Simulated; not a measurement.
`[OH][InH][CH2][SiH3]` + `CC(C)(C)S` → `[OH][InH][SH]` + `CC(C)(C)C[SiH3]`  (formal exchange of groups at the In–C bond)

Program: an electronic-structure code. Geometries: PBE0-D4/def2-TZVP. ΔE: electronic, gas phase. CCSD(T)/CBS adds triple-zeta CCSD(T) − MP2 to the extrapolated MP2 energy (def2 sets, frozen cores). DFT in def2-TZVPP. B3LYP here is the variant with VWN-RPA as its local correlation; programs differ in this. Elements past krypton have def2 core potentials. For In outer-core shells are correlated without core-valence functions, which leaves a few kJ/mol of doubt a bond. One conformer a species, not always the lowest.

```tsv
level	ΔE (eV)
PBE-D4	-0.97
B3LYP-D4	-1.00
HF/def2-TZVPP	-1.09
MP2/def2-QZVPP	-0.93
```

Question: What does CCSD(T)/CBS give? (Estimate.)

Answer: the program gave: -0.95 eV. The listed levels differ from it by -0.02, -0.05, -0.14, 0.02 eV.

Largest T1 diagnostic among the species: 0.016.

In def2-TZVPP, CCSD(T) changes the Hartree–Fock value by +0.11 eV (the triples alone add +0.02 eV) and MP2 changes it by +0.14 eV. From PBE to PBE0 (25 % exact exchange), in def2-TZVPP and without D4, ΔE moves by −0.05 eV.

CCSD(T)/CBS has its own doubt, a few kJ/mol and more with outer-core shells, so smaller differences from it don't rank the levels.

Wall-clock times of runs on species here: PBE0-D4/def2-TZVP vibrational analysis (2 runs), 2.7 to 5.1 min each. They ran on 4 threads of Arm Neoverse V1 or Intel Xeon. Shared hosts; development build.
